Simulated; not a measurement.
The numbers below are computed, except where a source is named.
Species: Ts. Configuration: [Rn] 5f14 6d10 7s2 7p5 (a chosen configuration; the ground configuration is not known). Code: a radial shooting solver on a logarithmic mesh with Libxc functionals. Model: Dirac Kohn-Sham, LDA (Slater exchange, Perdew-Zunger correlation), spin-unpolarised, spherical densities, finite nucleus; open shells are shared between the two j in proportion to 2j + 1; Fermi nuclear charge, rms radius 6.13 fm (estimated from 0.836 A^(1/3) + 0.57 fm).

Normalised radial functions P(r) = r R(r) (large component), r in bohr:

```
   r/bohr * 6d5/2 (the largest magnitude, 0.965, reaches the edge; | marks zero)
0.0006946                             *
0.0009565                             *
 0.001317                             *
 0.001814                             *
 0.002498                             *
  0.00344                             *
 0.004738                             *
 0.006524                             *
 0.008985                             *
  0.01237                             |*
  0.01704                             |*
  0.02347                             | *
  0.03232                             |   *
   0.0445                             |     *
  0.06129                             |       *
  0.08508                             |     *
   0.1172                            *|
   0.1613                     *       |
   0.2222                    *        |
    0.306                             |  *
   0.4214                             |             *
   0.5803                             |       *
   0.7991                *            |
    1.101  *                          |
    1.516     *                       |
    2.087                *            |
    2.874                        *    |
    3.958                            *|
    5.451                             *
    7.507                             *
    10.34                             *
```

6d5/2: eigenvalue -27.980 eV, 3 radial nodes at r = 0.114, 0.288, 0.660 bohr, <r> = 1.40 bohr, 90 % of the charge inside 2.04 bohr.

Cost: the run behind this took 0.25 s (wall time) on one thread (processor not recorded).
